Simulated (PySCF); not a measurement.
# Vertical excitation energies

Species: C₈H₈O.
SMILES: `CC1=CC=CC=CC1=O`

Level of theory: TDDFT B3LYP/def2-SVPD, vertical, gas phase, core orbitals frozen in the response in PySCF. Isolated species at its PBE0-D3(BJ)/def2-SVP geometry, gas phase.

Problem. List the vertical singlet excitations with oscillator strengths and describe the spectrum.

Solution. 

```
state  E (eV)  ν̃ (cm⁻¹)       f  |μ| (D)  main configurations (H = HOMO, L = LUMO)
   S1    3.47      27990  0.0001     0.08                               H-1→L (99%)
   S2    3.74      30150  0.0000     0.04                             H-1→L+1 (99%)
   S3    3.80      30680   0.095     2.57                                 H→L (97%)
   S4    4.45      35910   0.064     1.94                  H→L+1 (72%), H-2→L (26%)
   S5    5.91      47650   0.404     4.25   H-2→L (46%), H-2→L+1 (27%), H→L+1 (16%)
   S6    6.01      48450  0.0023     0.32                               H→L+2 (97%)
   S7    6.06      48860   0.359     3.95   H-2→L+1 (54%), H-2→L (23%), H-3→L (10%)
   S8    6.16      49660  0.0084     0.60                               H-4→L (97%)
   S9    6.49      52380  0.0017     0.26                             H-1→L+2 (96%)
  S10    6.59      53120  0.0007     0.17                               H→L+3 (98%)
```

Triplets, Tamm–Dancoff:

```csv
state,E (eV),λ (nm),"main configurations (H = HOMO, L = LUMO)"
T1,2.42,512.5,H→L (96%)
T2,3.17,391.7,H→L+1 (93%)
T3,3.32,373.7,"H-1→L+1 (71%), H-1→L (27%)"
T4,3.34,371.4,"H-1→L (72%), H-1→L+1 (27%)"
```

The lowest singlet comes at 357 nm (335 kJ/mol) in the ultraviolet; it is dark (f under 0.0005); its leading configuration is HOMO-1→LUMO (99%). The most intense listed level is S5 at 5.91 eV (210 nm, f = 0.404), 2.44 eV above S1. Löwdin shares by element: HOMO carbon 40% or more, oxygen 20% (atoms not listed hold the other 40%); LUMO carbon 66% or more (atoms not listed hold the other 34%). Orbital energies (eV): HOMO-3 -9.78, HOMO-2 -8.27, HOMO-1 -6.92, HOMO -6.63, LUMO -2.44, LUMO+1 -1.74, LUMO+2 0.23. Of the 10 states listed, 4 reach f = 0.01 and 2 stay under 0.0005. The listed states span 3.12 eV, and the widest gap between neighbours is 1.46 eV (S4 to S5). No computed singlet lies in the visible range (380 to 750 nm); the lowest, at 357 nm, stands 0.21 eV above its violet end (3.26 eV); a Tamm–Dancoff triplet lies at 512 nm, without intensity as long as spin–orbit coupling is left out. All these states lie below the vertical ionisation energy of 8.52 eV (ΔSCF). The window holds the lowest 10 singlets.

Hardware: one thread of an Arm Neoverse V1, on a shared host. Cost: 3.2 min.
